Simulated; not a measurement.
`ClC1(I)CO1` + H₂ → `IC1CO1` + HCl at 298.15 K and 1 bar (hydrogenolysis of a C–Cl bond).

Program: an electronic-structure code. Geometries: PBE0-D4/def2-TZVP. ΔE: electronic, gas phase. CBS: MP2 limit from def2 TZ/QZ plus the TZ coupled-cluster correction, frozen cores. This one scheme is used for every species. Elements past krypton have def2 core potentials. For I outer-core shells are correlated without core-valence functions, which leaves a few kJ/mol of doubt a bond.

```json
{"species": "`ClC1(I)CO1`", "CCSD(T)/CBS energy (Eh)": "-909.63740", "H − E (kJ/mol)": "116.1", "S (J/(mol·K))": "327.4"}
{"species": "H₂", "CCSD(T)/CBS energy (Eh)": "-1.17544", "H − E (kJ/mol)": "35.1", "S (J/(mol·K))": "130.4"}
{"species": "`IC1CO1`", "CCSD(T)/CBS energy (Eh)": "-450.46442", "H − E (kJ/mol)": "138.7", "S (J/(mol·K))": "299.1"}
{"species": "HCl", "CCSD(T)/CBS energy (Eh)": "-460.38127", "H − E (kJ/mol)": "26.6", "S (J/(mol·K))": "186.8"}
```

H − E and S are ideal-gas, rigid-rotor, harmonic terms from PBE0-D4/def2-TZVP, for one conformer and one mirror image of each species. For small species the MP2-based limit differs from directly extrapolated CCSD(T) by up to some mEh (0.8 for H₂); such offsets cancel only in part. 1 Eh = 2625.50 kJ/mol, R = 8.31446 J/(mol·K).

By hand: ΔE, ΔH, ΔS and ΔG.

ΔE = (-450.46442) + (-460.38127) − (-909.63740) − (-1.17544) = -0.03285 Eh = -86.2 kJ/mol. Δ(H − E) = 138.7 + 26.6 − 116.1 − 35.1 = 14.1, so ΔH = -72.1 kJ/mol. ΔS = 299.1 + 186.8 − 327.4 − 130.4 = 28.1 J/(mol·K). ΔG = -72.1 − 298.15 × (28.1)/1000 = -80.5 kJ/mol.

By hand: the equilibrium constant, and the temperature at which ΔG would vanish if ΔH and ΔS stayed fixed.

log₁₀ K = −ΔG/(RT ln 10) = 14.1. ΔH and −TΔS have one sign here, so there is no such temperature.

ΔH outweighs TΔS. A doubt of 5 kJ/mol in ΔE shifts log₁₀ K by 0.9 here. Other conformers and mirror images would add mixing entropy, several J/(mol·K) or more a flexible species. These are equilibria of isolated gas molecules and say nothing of rates. Largest T1 diagnostic: 0.011 (customary marks: 0.02 for closed shells, 0.045 for open ones).

Wall-clock times of runs on species here (2 to 7 atoms): PBE0-D4/def2-TZVP relaxation (4 runs), 0.15 to 31 s each; PBE0-D4/def2-TZVP vibrational analysis (4 runs), 0.15 s to 2 min each. They ran on 2 to 4 threads of Arm Neoverse V1 (where recorded). Some hosts were shared, so the times are rough. The program was a development build.
